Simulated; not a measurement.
Ideal-gas functions of CH4O2SSi (`O[SiH2]OC=S`) at 600 K and 1 bar, from a frequency run at PBE0-D4/def2-TZVP.

Molar mass 108.19 g/mol, point group C1 (symmetry number 1), electronic degeneracy 1, moments of inertia 40.839, 400.496, 420.133 u Å². Harmonic wavenumbers (cm⁻¹, unscaled): 58, 80, 169, 256, 321, 401, 639, 756, 812, 849, 907, 931, 933, 973, 1059, 1284, 1424, 2267, 2279, 3065, 3923.

Use S(trans) = R[1.5 ln M + 2.5 ln T − 1.1517]; rotational temperatures θ = 24.2544 K / I; S(rot) = R[ln(√π/σ · √(T³/θAθBθC)) + 1.5]; for each mode x = 1.438777 ν̃/T, S = R[x/(eˣ − 1) − ln(1 − e⁻ˣ)] and H = RT x/(eˣ − 1); 1 cm⁻¹ = 0.0119627 kJ/mol; R = 8.31446 J/(mol·K).

Q: By hand: the entropy, in J/(mol·K).

A: Translation 181.8. Rotation: θ = 0.5939, 0.0606, 0.0577 K, giving 122.7. Vibration, mode by mode: 24.72, 22.06, 15.88, 12.50, 10.69, 8.95, 5.53, 4.42, 3.97, 3.71, 3.32, 3.17, 3.16, 2.93, 2.49, 1.63, 1.24, 0.23, 0.23, 0.04, 0.01, in all 130.9. Electronic 0.0. Sum 435.4 J/(mol·K).

Q: By hand: H − E and G − E in kJ/mol, counted from the electronic energy.

A: Zero-point energy ½ × 23386 × 0.0119627 = 139.9; thermal vibration 38.1; translation, rotation and pV give 4 RT = 20.0. H − E = 198.0 kJ/mol, and G − E = 198.0 − 600 × 435.4/1000 = -63.2 kJ/mol.

Vibration gives 30 % of the entropy, 46.8 J/(mol·K) of it from the modes under 150 cm⁻¹: soft modes count most, and the harmonic formula is weakest for them. The sum counts one conformer and one mirror image; others add a mixing term.

Wall times of runs on this molecule (9 atoms): PBE0-D4/def2-TZVP relaxation, 24 s; PBE0-D4/def2-TZVP vibrational analysis, 1.7 min. They ran on 4 threads (processor not recorded). The program was a development build.
